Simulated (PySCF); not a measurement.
Species: ethyl acrylate, C5H8O2.
SMILES: `C=CC(=O)OCC`

The closed-shell SCF was solved with PySCF and density fitting under several settings on one GFN2-xTB geometry (grid level 2 and gas phase unless stated).

```
                                     settings  basis functions  SCF cycles     E (Eh)  HOMO (eV)  LUMO (eV)  dipole (D)
                                PBE0/pcSseg-1              159          14  -345.3532      -8.01      -1.28        1.72
                               PBE0/def2-SVPD              210          14  -345.1563      -8.09      -1.39        1.82
    revPBE/pcseg-1, energy threshold 1e-06 Eh              138           9  -345.6190      -6.24      -2.15        1.70
               PBE0/3-21G, IEF-PCM chloroform               79          14  -343.4913      -7.74      -0.90        1.69
                             HCTH407/pcSseg-0               79          17  -344.9423      -6.53      -2.30        1.58
PBE0/def2-SVPD, grid level 3, start guess sap              210          14  -345.1563      -8.09      -1.39        1.82
```

Estimate the rows for these settings: (1) HCTH407/def2-SVPD, grid level 1; (2) PBE0/6-31++G**; (3) PBE0/pcSseg-0.

| settings | basis functions | SCF cycles | E (Eh) | HOMO (eV) | LUMO (eV) | dipole (D) |
| --- | --- | --- | --- | --- | --- | --- |
| HCTH407/def2-SVPD, grid level 1 | 210 | 12 | -345.5160 | -6.59 | -2.49 | 1.80 |
| PBE0/6-31++G** | 174 | 14 | -345.4063 | -8.02 | -1.34 | 1.78 |
| PBE0/pcSseg-0 | 79 | 14 | -344.5834 | -8.05 | -1.24 | 1.57 |

Over all rows, what range does the HOMO–LUMO gap span?

From 4.09 eV (revPBE/pcseg-1, energy threshold 1e-06 Eh) to 6.84 eV (PBE0/3-21G, IEF-PCM chloroform). The functional of the narrowest has no exact exchange, that of the widest 25 % exact exchange.

And the dipole moment?

From 1.57 D to 1.82 D; the largest is 1.16 times the smallest, and the median is 1.72 D.

Compare two rows with the functional PBE0: PBE0/pcSseg-0 and PBE0/6-31++G**. Which energy is lower, and by how much?

PBE0/6-31++G** (174 functions) lies 0.8229 Eh or 516 kcal/mol below PBE0/pcSseg-0 (79 functions).

Cycle counts include a coarse-grid stage where the run had one. All basis functions are spherical, in the Pople sets too. The structure is a single GFN2-xTB conformer; no vibrational corrections.

Conformer computed: `[CH2:1]=[CH:2][C:3](=[O:4])[O:5][CH2:6][CH3:7]`: C1–C2–C3–O4 0°, C2–C3–O5–C6 180°, C3–O5–C6–C7 180°.

Time and hardware: 9 timed runs behind this (inputs of 15 atoms) needed 8.1 to 65 s of wall time each (median 22 s), on one thread of Arm Neoverse V1. Of these: PBE0/pcSseg-0 indirect spin-spin coupling, 8.1 s; HCTH407/pcSseg-0 indirect spin-spin coupling, 10 s; PBE0/pcSseg-1 NMR shielding, 18 s; TDDFT PBE0/6-31++G**, 22 s; TDDFT revPBE/pcseg-1, 26 s; TDDFT PBE0/def2-SVPD (2 runs), 32 to 65 s each. The times give a sense of scale, and aren't a controlled comparison. The hosts were shared, so the times are rough.
